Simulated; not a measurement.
Reactions of `[F][Al]([Cl])[GeH3]`.

Isolated molecules relaxed with PBE0-D4/def2-TZVP; ΔE leaves out vibrations. CBS: MP2 limit from def2 TZ/QZ plus the TZ coupled-cluster correction, frozen cores. This one scheme is used for every species. Functionals use def2-TZVPP. B3LYP here is the variant with VWN-RPA as its local correlation; programs differ in this. For Br, Ga, Ge outer-core shells are correlated without core-valence functions, which leaves a few kJ/mol of doubt a bond. Scalar relativity is left out up to krypton. One conformer a species, not always the lowest.

| reaction | CCSD(T)/CBS(def2) (kJ/mol) |
| --- | --- |
| `[F][Al]([Cl])[GeH3]` + `CN([SiH3])[SiH2]Cl` → `[F][AlH][GeH3]` + `CN([SiH2]Cl)[SiH2]Cl` | 62 |
| `[F][Al]([Cl])[GeH3]` + `FC([SiH3])Br` → `[F][Al]([Cl])[Br]` + `F[CH]([SiH3])[GeH3]` | -148 |
| `[F][Al]([Cl])[GeH3]` + `C[SiH](Cl)CF` → `C[SiH](Cl)[Al]([F])[Cl]` + `F[CH2][GeH3]` | 50 |
| `[F][Al]([Cl])[GeH3]` + acetylene → `C#[C][Al]([F])[Cl]` + GeH₄ | -27 |
| `[F][Al]([Cl])[GeH3]` + `CC(C)[O][GaH][Cl]` → `CC(C)[O][Al]([F])[Cl]` + `[Cl][GaH][GeH3]` | ? |
| `[F][Al]([Cl])[GeH3]` + `FC([SiH3])SS` → `F[CH]([SiH3])[Al]([F])[Cl]` + `S[S][GeH3]` | -24 |
| `[F][Al]([Cl])[GeH3]` + `OCS[SiH3]` → `OC[S][GeH3]` + `[F][Al]([SiH3])[Cl]` | 34 |
| `[F][Al]([Cl])[GeH3]` + `N[SiH](O)Cl` → `[Cl][Al]([Cl])[GeH3]` + `N[SiH](O)F` | -28 |
| `[F][Al]([Cl])[GeH3]` + CH₃NH₂ → `C[NH][Al]([F])[Cl]` + GeH₄ | ? |
| `[F][Al]([Cl])[GeH3]` + CH₃OH → `O[CH2][Al]([F])[Cl]` + GeH₄ | ? |

**Question.** Fill in the missing values. (An estimate is asked.)

**Answer.** The calculation gave: `[F][Al]([Cl])[GeH3]` + `CC(C)[O][GaH][Cl]` → `CC(C)[O][Al]([F])[Cl]` + `[Cl][GaH][GeH3]`: -72.2 kJ/mol; `[F][Al]([Cl])[GeH3]` + CH₃NH₂ → `C[NH][Al]([F])[Cl]` + GeH₄: -58.9 kJ/mol; `[F][Al]([Cl])[GeH3]` + CH₃OH → `O[CH2][Al]([F])[Cl]` + GeH₄: +53.8 kJ/mol.

Largest T1 diagnostic: 0.013, for `FC([SiH3])SS`.

Wall-clock times of runs on species here (4 to 14 atoms): PBE0-D4/def2-TZVPP single point (29 runs), 0.4 to 11 s each on 2 to 4 threads, plus one NVIDIA H100 GPU for 3 of the runs; PBE0-D4/def2-TZVP vibrational analysis (21 runs), 6 s to 3.6 min each on 2 to 4 threads, plus one NVIDIA H100 GPU for one of the runs. They ran on various AMD EPYC, Arm Neoverse and Intel Xeon processors (where recorded). Some hosts and some GPUs were shared, so the times are rough. The program was a development build.
